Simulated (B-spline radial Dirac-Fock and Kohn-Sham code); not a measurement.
# Bk⁶⁹⁺: scattering cross sections and density moments

System: berkelium as Bk⁶⁹⁺ in the configuration [Ar] 3d10.

Calculated with a radial B-spline solver, using Dirac-Fock densities.

```
Sum of ⟨r⟩                          : 2.755 bohr
Sum of ⟨r²⟩                         : 0.3769 bohr²
Sum of ⟨1/r⟩                        : 692.20 per bohr
Langevin diamagnetic susceptibility : -0.299 × 10⁻⁶ cm³/mol
Lamb shielding (α²/3)Σ⟨1/r⟩         : 12290 ppm
```

Coherent scattering is the Thomson cross section weighted by f₀², without anomalous dispersion; incoherent scattering is Klein-Nishina weighted by S. The Lamb formula is the non-relativistic shielding expression. Electron correlation is left out. A dash stands where the photon energy is too low for the impulse approximation behind that column.

| hν (keV) | coherent (b) | incoherent (b) | incoherent per electron (b) |
| --- | --- | --- | --- |
| 2 | 520.2 | – | – |
| 5 | 513.2 | – | – |
| 8.0478 | 500.5 | – | – |
| 20 | 411.1 | – | – |
| 30 | 321.1 | – | – |
| 50 | 187.6 | 5.137 | 0.183 |
| 100 | 72.03 | 7.841 | 0.280 |
| 500 | 4.699 | 7.385 | 0.264 |

Incoherent scattering overtakes coherent scattering between 100 and 500 keV.
